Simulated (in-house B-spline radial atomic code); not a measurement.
# Binding energies in Th8+

NIST's tabulated ground configuration is [Xe] 4f14 5d10 6s2 6p2; each binding energy is the energy of the ion with one electron taken from that subshell, relaxed, less that of the parent. Method: Dirac-Hartree-Fock, average of configuration, Fermi nucleus of rms radius 5.7848 fm. Calculated with a radial B-spline atomic code at the basis-set limit. Energies include first-order Breit, QED and recoil terms.

```json
{"subshell": "1s", "X-ray name": "K", "binding energy (eV)": "109752", "-ε (eV)": "110532.1", "relaxation (eV)": "98.6"}
{"subshell": "2s", "X-ray name": "L1", "binding energy (eV)": "20586.6", "-ε (eV)": "20737.1", "relaxation (eV)": "57.5"}
{"subshell": "3s", "X-ray name": "M1", "binding energy (eV)": "5299.7", "-ε (eV)": "5350.1", "relaxation (eV)": "30.7"}
{"subshell": "3d3/2", "X-ray name": "M4", "binding energy (eV)": "3601.3", "-ε (eV)": "3641.3", "relaxation (eV)": "32.8"}
{"subshell": "4d3/2", "X-ray name": "N4", "binding energy (eV)": "826.3", "-ε (eV)": "838.2", "relaxation (eV)": "10.8"}
{"subshell": "4d5/2", "X-ray name": "N5", "binding energy (eV)": "788.6", "-ε (eV)": "799.4", "relaxation (eV)": "10.4"}
{"subshell": "4f5/2", "X-ray name": "N6", "binding energy (eV)": "452.2", "-ε (eV)": "462.9", "relaxation (eV)": "11.0"}
{"subshell": "4f7/2", "X-ray name": "N7", "binding energy (eV)": "442.9", "-ε (eV)": "453.2", "relaxation (eV)": "10.8"}
{"subshell": "5s", "X-ray name": "O1", "binding energy (eV)": "403.7", "-ε (eV)": "407.8", "relaxation (eV)": "3.1"}
{"subshell": "5d3/2", "X-ray name": "O4", "binding energy (eV)": "198.2", "-ε (eV)": "200.3", "relaxation (eV)": "2.0"}
{"subshell": "5d5/2", "X-ray name": "O5", "binding energy (eV)": "191.3", "-ε (eV)": "193.0", "relaxation (eV)": "1.8"}
{"subshell": "6s", "X-ray name": "P1", "binding energy (eV)": "137.5", "-ε (eV)": "138.2", "relaxation (eV)": "0.4"}
{"subshell": "6p", "X-ray name": "-", "binding energy (eV)": "111.8", "-ε (eV)": "112.2", "relaxation (eV)": "0.3"}
```

Relaxation = -ε minus the binding energy without Breit, QED and recoil terms.

Emission lines follow as differences of binding energies, with λ = 12398.42 eV·Å / E:

| line | holes | energy (eV) | wavelength (Å) |
| --- | --- | --- | --- |
| M4-N6 | 3d3/2 → 4f5/2 | 3149.1 | 3.9371 |

Q: What does it cost to remove both a 4f5/2 and a 5d3/2 electron?

A: 676.97 eV, which is 26.56 eV more than the two single binding energies together.

Q: What does it cost to remove two 1s electrons?

A: 221450 eV, which is 1950 eV more than the two single binding energies together.

Time and hardware: 37 timed runs behind this took 1.3 to 1.5 s of wall time each (median 1.4 s), on one thread (processor not recorded).
